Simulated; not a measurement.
Reactions of C$_{2}$H$_{7}$ClGe, SMILES `C[CH](Cl)[GeH3]`.

Computed with an electronic-structure code on PBE0-D4/def2-TZVP structures; ΔE is electronic, products minus reactants. CCSD(T)/CBS is the MP2 limit (def2-TZVPP, def2-QZVPP) plus CCSD(T) − MP2 in def2-TZVPP, frozen cores. This one scheme is used for every species. Functionals use def2-TZVPP. For Ge outer-core shells are correlated without core-valence functions, which leaves a few kJ/mol of doubt a bond. Scalar relativity is left out up to krypton. One conformer a species, not always the lowest. Close contacts that the SMILES don't draw, and that count in the energies: Cl···B 2.30 Å in `CBC(C)Cl`.

| reaction | CCSD(T)/CBS(def2) (kJ/mol) |
| --- | --- |
| `C[CH](Cl)[GeH3]` + `NB(O)F` → `COB(N)F` + `Cl[CH2][GeH3]` | ? |
| `C[CH](Cl)[GeH3]` + `C=C[SiH2]S` → `C=C[SiH2][S][GeH3]` + `CCCl` | -73 |
| `C[CH](Cl)[GeH3]` + `BS` → `CC(Cl)BS` + GeH₄ | -19 |
| `C[CH](Cl)[GeH3]` + `CC(O)=S` → `CC(=S)[O][GeH3]` + `CCCl` | -17 |
| `C[CH](Cl)[GeH3]` + `O[SiH](O)O` → `O[SiH](O)[O][GeH3]` + `CCCl` | ? |
| `C[CH](Cl)[GeH3]` + `CC1=CO1` → `[GeH3][C]1=CO1` + `CC(C)Cl` | -21 |
| `C[CH](Cl)[GeH3]` + `BC` → `CBC(C)Cl` + GeH₄ | -33 |
| `C[CH](Cl)[GeH3]` + `SS` → `S[S][GeH3]` + `CCCl` | -66 |
| `C[CH](Cl)[GeH3]` + `BS` → `B[S][GeH3]` + `CCCl` | -60 |
| `C[CH](Cl)[GeH3]` + `C[O][GeH]([F])[SH]` → `C[O][GeH]([F])[S]C` + `Cl[CH2][GeH3]` | ? |

(1) Fill in the missing values. (An estimate is asked.)

Largest T1 diagnostic: 0.029, for `CC1=CO1`, so its coupled-cluster energy is less sure.

## Answers

(1) The calculation gave: `C[CH](Cl)[GeH3]` + `NB(O)F` → `COB(N)F` + `Cl[CH2][GeH3]`: +57.6 kJ/mol; `C[CH](Cl)[GeH3]` + `O[SiH](O)O` → `O[SiH](O)[O][GeH3]` + `CCCl`: -55.9 kJ/mol; `C[CH](Cl)[GeH3]` + `C[O][GeH]([F])[SH]` → `C[O][GeH]([F])[S]C` + `Cl[CH2][GeH3]`: +20.0 kJ/mol.

Wall-clock times of runs on species here (4 to 13 atoms): PBE0-D4/def2-TZVPP single point (24 runs), 0.55 to 17 s each on 2 to 4 threads, plus one NVIDIA H100 GPU for 2 of the runs; PBE0-D4/def2-TZVP vibrational analysis (17 runs), 8 s to 4.2 min each on 2 to 4 threads, plus one NVIDIA H100 GPU for one of the runs. They ran on various AMD EPYC, Arm Neoverse and Intel Xeon processors (where recorded). Some hosts and some GPUs were shared, so the times are rough. The program was a development build.
